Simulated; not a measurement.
Reactions of C₄H₈Si (`CC#CC[SiH3]`).

Isolated molecules relaxed with PBE0-D4/def2-TZVP; ΔE leaves out vibrations. CCSD(T)/CBS adds triple-zeta CCSD(T) − MP2 to the extrapolated MP2 energy (def2 sets, frozen cores). This one scheme is used for every species. Functionals use def2-TZVPP. B3LYP here is the variant with VWN-RPA as its local correlation; programs differ in this. Elements past krypton have def2 core potentials. For Ge, Se, Sn outer-core shells are correlated without core-valence functions, which leaves a few kJ/mol of doubt a bond. Scalar relativity is left out up to krypton. Each species was taken in one conformer, which may not be the lowest.

```tsv
reaction	B3LYP-D4 (kcal/mol)	HF/CBS(def2) (kcal/mol)	MP2/CBS(def2) (kcal/mol)	B2PLYP (kcal/mol)
`CC#CC[SiH3]` + H₂Se → `[SiH3][SeH]` + `CC#CC`	-14.9	-16.6	-16.0	-15.4
`CC#CC[SiH3]` + CH₃OH → `CC#COC` + `C[SiH3]`	13.1	13.3	17.0	13.5
`CC#CC[SiH3]` + `O[SiH2]F` → `F[SiH2]OC[SiH3]` + `C#CC`	20.0	19.2	23.6	20.9
`CC#CC[SiH3]` + `N=C=O` → `O=C=N[SiH3]` + `CC#CC`	-22.2	-27.8	-22.3	-23.0
`CC#CC[SiH3]` + `CS[Si]O` → `CS[Si]O[SiH3]` + `CC#CC`	-24.2	-28.0	-22.8	-24.0
`CC#CC[SiH3]` + `[SH][GeH3]` → `CC#C[S][GeH3]` + `C[SiH3]`	1.2	4.7	1.1	1.4
`CC#CC[SiH3]` + `C[S][Ge][SH]` → `C[S][Ge][S]C` + `C#CC[SiH3]`	7.4	9.7	5.9	7.8
`CC#CC[SiH3]` + NH₃ → `N[SiH3]` + `CC#CC`	-11.2	-14.8	-10.8	-12.0
`CC#CC[SiH3]` + `OBF` → `FBOC[SiH3]` + `C#CC`	19.9	19.4	23.1	20.5
`CC#CC[SiH3]` + `[OH][Sn]([OH])([F])[Cl]` → `C[O][Sn]([OH])([F])[Cl]` + `C#CC[SiH3]`	18.0	17.2	19.8	18.6
```

(1) Give the CCSD(T)/CBS values in the same order. (Best estimate.)

Largest T1 diagnostic: 0.018, for `N=C=O`.

Answers

(1) The program gave: -15.5, 15.7, 21.1, -21.6, -23.0, 2.2, 6.2, -10.8, 20.5, 18.2 kcal/mol.

Wall-clock times of runs on species here (3 to 13 atoms): PBE0-D4/def2-TZVPP single point (25 runs), 0.46 to 5.5 s each on 2 to 4 threads, plus one NVIDIA H100 GPU for 2 of the runs; PBE0-D4/def2-TZVP vibrational analysis (18 runs), 4.5 s to 3.1 min each on 2 to 4 threads, plus one NVIDIA H100 GPU for one of the runs. They ran on various AMD EPYC, Arm Neoverse and Intel Xeon processors (where recorded). Some hosts and some GPUs were shared, and the program was a development build.
